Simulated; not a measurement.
Reactions of `[CH3][GeH]([F])[SiH3]`.

Program: an electronic-structure code. Geometries: PBE0-D4/def2-TZVP. ΔE: electronic, gas phase. CCSD(T)/CBS adds triple-zeta CCSD(T) − MP2 to the extrapolated MP2 energy (def2 sets, frozen cores). Elements past krypton have def2 core potentials. For Br, Ge, I outer-core shells are correlated without core-valence functions, which leaves a few kJ/mol of doubt a bond. Scalar relativity is left out up to krypton. One conformer a species, not always the lowest.

Problem. Order these by ΔE at CCSD(T)/CBS, lowest first. (Best estimate.)
A. `[CH3][GeH]([F])[SiH3]` + `N=CC(F)F` → `[CH3][Ge]([F])([F])[SiH3]` + `N=CCF`
B. `[CH3][GeH]([F])[SiH3]` + `C[SiH2]B(F)Cl` → `[CH3][GeH]([F])[SiH2]F` + `C[SiH2]BCl`
C. `[CH3][GeH]([F])[SiH3]` + `C[CH2][Al]([CH3])[OH]` → `[CH3][GeH]([CH3])[SiH3]` + `C[CH2][Al]([OH])[F]`
D. `[CH3][GeH]([F])[SiH3]` + `FC(F)(Cl)Br` → `[CH3][Ge]([F])([SiH3])[Cl]` + `FC(F)Br`
E. `[CH3][GeH]([F])[SiH3]` + `OC(O)CF` → `[CH3][GeH]([F])[CH2]F` + `OC(O)[SiH3]`
F. `[CH3][GeH]([F])[SiH3]` + `[SiH3][SiH2]BS` → `[CH3][GeH]([SiH3])[SH]` + `FB[SiH2][SiH3]`
G. `[CH3][GeH]([F])[SiH3]` + `P[SiH2][AlH][Cl]` → `[CH3][GeH]([SiH3])[PH2]` + `F[SiH2][AlH][Cl]`
H. `[CH3][GeH]([F])[SiH3]` + `[OH][GeH2][I]` → `C[O][GeH2][I]` + `[F][GeH2][SiH3]`

Solution. D (-1.75 eV), A (-1.38 eV), C (-1.28 eV), G (-0.61 eV), F (-0.18 eV), B (+0.27 eV), E (+0.55 eV), H (+1.08 eV).

Largest T1 diagnostic: 0.016, for `[SiH3][SiH2]BS`.

Wall-clock times of runs on species here: PBE0-D4/def2-TZVP vibrational analysis (16 runs), 22 s to 6.6 min each. They ran on 2 to 4 threads of various AMD EPYC, Arm Neoverse and Intel Xeon processors (where recorded), plus one NVIDIA H100 GPU for one of the runs. Some shared hosts and GPUs; development build.
